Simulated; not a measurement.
The vanadium ion V12+, 11 electrons, occupied as [He] 2s2 2p5.5 3s1 3d0.5 (fractional occupations, a model configuration). Calculated with a radial shooting solver on a logarithmic mesh with Libxc functionals: non-relativistic Kohn-Sham, BLYP, spin-polarised, spherical densities, point nucleus; open shells are filled with parallel spins first.

Unscreened Slater integrals over Kohn-Sham orbitals (eV). They are taken over the spin-up orbitals.

integral    value
F0(3d,3d)  33.733
F2(3d,3d)  17.379
F4(3d,3d)  11.231
F0(3d,3s)  31.953
G2(3d,3s)  13.703
F0(3d,2p)  43.173
F2(3d,2p)  11.588
G1(3d,2p)  10.033
G3(3d,2p)  5.7502
F0(3d,2s)  42.799
G2(3d,2s)  9.2656
F0(3s,3s)  30.876
F0(3s,2p)  40.511
G1(3s,2p)  4.0071
F0(3s,2s)  39.738
G0(3s,2s)  3.1733
F0(2p,2p)  92.788
F2(2p,2p)  43.821
F0(2p,2s)  85.444
G1(2p,2s)  49.325
F0(2s,2s)  80.701

Derived for the open shells (J is the average intra-shell exchange parameter used in DFT+U). 2p: J = F2/5 = 8.764 eV. 3d: Racah B = F2/49 - 5 F4/441 = 0.2273 eV, C = 35 F4/441 = 0.8914 eV, C/B = 3.92, F4/F2 = 0.646, J = (F2 + F4)/14 = 2.044 eV.

Timing: the calculation behind this took 0.12 s of wall time on one thread (processor not recorded).
